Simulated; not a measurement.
Reactions of AlH7OSi2 (`[SiH3][O][AlH][SiH3]`).

Computed with an electronic-structure code on PBE0-D4/def2-TZVP structures; ΔE is electronic, products minus reactants. CCSD(T)/CBS adds triple-zeta CCSD(T) − MP2 to the extrapolated MP2 energy (def2 sets, frozen cores). This one scheme is used for every species. Functionals use def2-TZVPP. B3LYP here is the variant with VWN-RPA as its local correlation; programs differ in this. For As, Br outer-core shells are correlated without core-valence functions, which leaves a few kJ/mol of doubt a bond. Scalar relativity is left out up to krypton. One conformer a species, not always the lowest.

```
                                                                             reaction  CCSD(T)/CBS(def2) (eV)
                         `[SiH3][O][AlH][SiH3]` + HBr → `[SiH3][AlH][Br]` + `O[SiH3]`                   -0.08
           `[SiH3][O][AlH][SiH3]` + `C=C(N)Br` → `C=C(Br)N[SiH3]` + `[AlH2][O][SiH3]`                   -0.46
               `[SiH3][O][AlH][SiH3]` + `NB(S)S` → `[SiH3][AlH][SH]` + `NB(S)O[SiH3]`                   -0.16
       `[SiH3][O][AlH][SiH3]` + `C[CH2][AlH2]` → `C[CH2][AlH][AlH][SiH3]` + `O[SiH3]`                       ?
  `[SiH3][O][AlH][SiH3]` + `[SiH3]C[AsH2]` → `[SiH3]C[AsH][SiH3]` + `[AlH2][O][SiH3]`                   -0.22
`[SiH3][O][AlH][SiH3]` + `C[CH2][AlH][CH2]N` → `C[CH2][AlH][AlH][SiH3]` + `NCO[SiH3]`                       ?
```

Fill in the missing values. (Best estimate.)

Computed: `[SiH3][O][AlH][SiH3]` + `C[CH2][AlH2]` → `C[CH2][AlH][AlH][SiH3]` + `O[SiH3]`: +1.62 eV; `[SiH3][O][AlH][SiH3]` + `C[CH2][AlH][CH2]N` → `C[CH2][AlH][AlH][SiH3]` + `NCO[SiH3]`: +2.02 eV.

Largest T1 diagnostic: 0.013, for `[SiH3][O][AlH][SiH3]`.

Wall-clock times of runs on species here (2 to 15 atoms): PBE0-D4/def2-TZVPP single point (16 runs), 0.5 to 6 s each on 2 to 4 threads; PBE0-D4/def2-TZVP vibrational analysis (12 runs), 3.5 s to 4.6 min each on 2 to 4 threads, plus one NVIDIA H100 GPU for one of the runs. They ran on various AMD EPYC, Arm Neoverse and Intel Xeon processors (where recorded). Some hosts and some GPUs were shared, so the times are rough. The program was a development build.
